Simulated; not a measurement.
Reactions of `C[CH2][Mg][Cl]`.

Program: an electronic-structure code. Geometries: PBE0-D4/def2-TZVP. ΔE: electronic, gas phase. CCSD(T)/CBS adds triple-zeta CCSD(T) − MP2 to the extrapolated MP2 energy (def2 sets, frozen cores). This one scheme is used for every species, atoms too. Functionals use def2-TZVPP. Open shells (•) are unrestricted, without spin–orbit coupling. Spin–orbit coupling would lower the free atoms: a little for Cl. For Br, Mg outer-core shells are correlated without core-valence functions, so the limit isn't a true one: a few kJ/mol of doubt a bond, and 10 to 20 or more in all where bonds break to atoms. Scalar relativity is left out up to krypton. Each species was taken in one conformer, which may not be the lowest.

| reaction | CCSD/CBS(def2) (kJ/mol) | B2PLYP (kJ/mol) | CCSD(T)/CBS(def2) (kJ/mol) |
| --- | --- | --- | --- |
| `C[CH2][Mg][Cl]` → Cl• + `C[CH2][Mg]`• | 491 | 468 | 498 |
| `C[CH2][Mg][Cl]` + H₂S → `[SH][Mg][Cl]` + `CC` | -161 | -161 | -158 |
| `C[CH2][Mg][Cl]` + HBr → `[Cl][Mg][Br]` + `CC` | -238 | -237 | -233 |
| `C[CH2][Mg][Cl]` → `[MgH][Cl]` + `C=C` | 117 | 110 | 119 |
| `C[CH2][Mg][Cl]` + `BBO` → `C[CH2][Mg][OH]` + `BBCl` | 117 | 119 | 115 |
| `C[CH2][Mg][Cl]` → `[CH3][Mg][Cl]` + `[CH2]` (triplet) | 400 | 402 | 411 |
| `C[CH2][Mg][Cl]` + `F[SiH]1CN1` → `C[CH2][Mg][F]` + `Cl[SiH]1CN1` | 63 | 60 | 59 |
| `C[CH2][Mg][Cl]` + H₂O → `C[CH2][Mg][OH]` + HCl | 85 | 83 | 85 |
| `C[CH2][Mg][Cl]` + H₂ → `[MgH][Cl]` + `CC` | -52 | -55 | -46 |
| `C[CH2][Mg][Cl]` + `FCCl` → `[Cl][Mg][Cl]` + `CCCF` | -263 | -255 | -257 |

Largest T1 diagnostic: 0.013, for `BBO`.

Wall-clock times of runs on species here (2 to 11 atoms): PBE0-D4/def2-TZVPP single point (23 runs), 0.05 to 3.6 s each; PBE0-D4/def2-TZVP relaxation (22 runs), 0.15 to 37 s each; CCSD(T)/def2-TZVPP single point (23 runs), 0.1 to 87 s each; PBE0-D4/def2-TZVP vibrational analysis (23 runs), 0.15 s to 2.3 min each. They ran on 2 to 4 threads of various AMD EPYC, Arm Neoverse and Intel Xeon processors (where recorded). Some hosts were shared, and the program was a development build.
